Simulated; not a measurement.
Reaction (redistribution): `CN([SiH2]O)[SiH2]O` + `OBN[SiH3]` → `OBN[SiH2]O` + `CN([SiH3])[SiH2]O`

Program: an electronic-structure code. Geometries: PBE0-D4/def2-TZVP. ΔE: electronic, gas phase. CCSD(T)/CBS adds triple-zeta CCSD(T) − MP2 to the extrapolated MP2 energy (def2 sets, frozen cores). DFT in def2-TZVPP. B3LYP here is the variant with VWN-RPA as its local correlation; programs differ in this. Each species was taken in one conformer, which may not be the lowest.

(1) Is it downhill or uphill in electronic energy at CCSD(T)/CBS, and by how much? (Best estimate.)

(2) What do these levels give: r2SCAN-D4, ωB97X-V, B3LYP, CCSD(T)/def2-TZVPP, MP2/def2-QZVPP, SCS-MP2/def2-QZVPP? (Estimate.)

Largest T1 diagnostic among the species: 0.012.

Results:

(1) Computed: Uphill: ΔE = +1.9 kcal/mol.

(2) The calculation gave: r2SCAN-D4 2.3, ωB97X-V 2.3, B3LYP 1.5, CCSD(T)/def2-TZVPP 2.0, MP2/def2-QZVPP 1.9, SCS-MP2/def2-QZVPP 1.8 kcal/mol.

The D4 term adds +0.7 kcal/mol with B3LYP and +0.4 kcal/mol with PBE0; it sums over pairs of atoms, weighted by their polarisabilities, and B3LYP, whose exchange is more repulsive, gets the larger term.

Wall times of runs on species here: PBE0-D4/def2-TZVP vibrational analysis (2 runs), 93 s to 1.7 min each. They ran on 2 to 4 threads of Intel Xeon 6975P-C or virtual AMD Turin. Shared hosts; development build.
